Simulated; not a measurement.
Reactions of C₃H₆O₂ (`C=COCO`).

Calculated with an electronic-structure code (gas phase, PBE0-D4/def2-TZVP geometries, no zero-point term in ΔE). CCSD(T)/CBS is the MP2 limit (def2-TZVPP, def2-QZVPP) plus CCSD(T) − MP2 in def2-TZVPP, frozen cores. This one scheme is used for every species, atoms too. Functionals use def2-TZVPP. No spin–orbit coupling; open shells (•) take unrestricted orbitals. Spin–orbit coupling would lower the free atoms: a little for C, O. One conformer a species, not always the lowest.

| reaction | CCSD(T)/CBS(def2) (kcal/mol) |
| --- | --- |
| `C=COCO` → 3 C• + 6 H• + 2 O• | ? |
| `C=COCO` + `CC` → `C=COCCC` + H₂O | -9.0 |
| `C=COCO` + CH₃OH → `C=COCOC` + H₂O | ? |
| `C=COCO` + `C=CCN[SiH3]` → `C=CCN([SiH3])C=C` + `OCO` | -7.8 |
| `C=COCO` → `[CH2]OC=C`• + `[OH]`• | 103.7 |
| `C=COCO` + CH₃NH₂ → `C=CNC` + `OCO` | -6.5 |

Fill in the missing values. (Estimate.)

Computed: `C=COCO` → 3 C• + 6 H• + 2 O•: +1056.3 kcal/mol; `C=COCO` + CH₃OH → `C=COCOC` + H₂O: -5.2 kcal/mol.

Largest T1 diagnostic: 0.018, for `[CH2]OC=C`•.

Wall-clock times of runs on species here: PBE0-D4/def2-TZVP vibrational analysis (8 runs), 0.8 s to 4.2 min each. They ran on 2 to 4 threads of AMD EPYC 7R13 (where recorded). Some shared hosts; development build.
